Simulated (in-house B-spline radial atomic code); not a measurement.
# Ionising Fm VIII (Fm7+) with different functionals

Computed with a radial B-spline atomic code at the basis-set limit: four-component Dirac-Coulomb Hamiltonian, Fermi nucleus of rms radius 5.88517 fm, spin-restricted, spherical fractional occupations for the functionals, and exact exchange of hybrids averaged over the configuration. The ionisation energy is the difference of two self-consistent energies, [Rn] 5f7 → [Rn] 5f6, without Breit or QED terms; ε is the level of the shell that loses the electron (mean over j). The electron is taken from both j subshells in proportion to 2j + 1, so the result is a j average, not the step between ground levels.

| method | rung | ΔSCF (eV) | -ε(5f) (eV) |
| --- | --- | --- | --- |
| B97-1 | global hybrid | ? | ? |
| wB97X | range-separated hybrid | 118.12 | 113.37 |
| HSE06 | range-separated hybrid | 118.21 | 110.57 |
| CAM-B3LYP | range-separated hybrid | ? | ? |

(1) What does B97-1 give?

(2) What does CAM-B3LYP give?

(3) Among the functionals, which spreads more, the ΔSCF values or the orbital energies?

(4) How do they compare with the NIST value?

## Answers

(1) ΔSCF 118.26 eV, and -ε(5f) = 110.52 eV.

(2) ΔSCF 118.11 eV, and -ε(5f) = 112.29 eV.

(3) The orbital energies: ΔSCF values span about 0.15 eV and the orbital energies 2.85 eV; here energy differences depend much less on the functional than eigenvalues do.

(4) NIST lists 120 eV ± 2.1 (tabulated theory, ground level to ground level). Errors run from -1.89 to -1.74 eV; all lie within about twice that uncertainty, so the table can't rank the methods.

Time and hardware: 4 timed runs behind this took 4.9 to 18 s of wall time each, on one thread (processor not recorded).
